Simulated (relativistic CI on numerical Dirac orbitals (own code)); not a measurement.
## Sensitivity of the levels of Cm LXXVIII to α and to the nuclear radius

Calculated at this level of theory: Dirac-Coulomb-Breit CI, separate exchange-only KLI orbitals for each configuration, derivatives by finite differences, unscaled Slater integrals, QED left out (own radial code, finite nucleus).

Configurations in the expansion (outside the closed core [Ne]): 3s2 3p6 3d, 3s2 3p5 3d2, 3s 3p6 3d2, 3s2 3p6 4s, 3s2 3p6 4p, 3p6 3d3, 3p5 3d4. Double excitations out of closed p, d and f shells are left out; levels of such configurations are missing from the list, as are those of other unlisted configurations, and high levels can miss mixing partners.

With x = (α/α₀)² − 1 an excitation energy changes as ω = ω₀ + qx; K = 2q/ω₀ is the relative enhancement. Terms are leading LS components, so labels can repeat. The field-shift factor is F = δν/δ⟨r²⟩ for the transition from the lowest level.

Lowest level 3s2 3p6 3d 2D_3/2.

| Level | ω₀ (cm⁻¹) | q (cm⁻¹) | K | F (GHz/fm²) |
| --- | --- | --- | --- | --- |
| 3s2 3p6 3d 2D_5/2 | 2084299 | 2.162e+06 | 2.07 | 191 |
| 3s2 3p5 3d2 4D°_3/2 | 2910269 | 307900 | 0.212 | 156 |
| 3s2 3p5 3d2 4D°_1/2 | 2962977 | 338100 | 0.228 | 159 |
| 3s2 3p5 3d2 4F°_5/2 | 2989712 | 303400 | 0.203 | 157 |
| 3s2 3p5 3d2 2G°_7/2 | 3001328 | 282900 | 0.189 | 156 |
| 3s2 3p5 3d2 2P°_3/2 | 3291731 | 339700 | 0.206 | 163 |
| 3s2 3p5 3d2 4D°_5/2 | 4921402 | 2.456e+06 | 0.998 | 346 |
| 3s2 3p5 3d2 4G°_9/2 | 4958772 | 2.431e+06 | 0.98 | 346 |
| 3s2 3p5 3d2 4F°_7/2 | 5006716 | 2.449e+06 | 0.978 | 348 |
| 3s2 3p5 3d2 4D°_3/2 | 5059323 | 2.466e+06 | 0.975 | 347 |
| 3s2 3p5 3d2 4P°_5/2 | 5074375 | 2.454e+06 | 0.967 | 348 |
| 3s2 3p5 3d2 2H°_11/2 | 5077112 | 2.413e+06 | 0.951 | 348 |
| 3s2 3p5 3d2 2G°_7/2 | 5100299 | 2.438e+06 | 0.956 | 348 |

At this charge energies of transitions that change n are usually good to better than 1 %, and those within a shell (Δn = 0) to a few per cent.
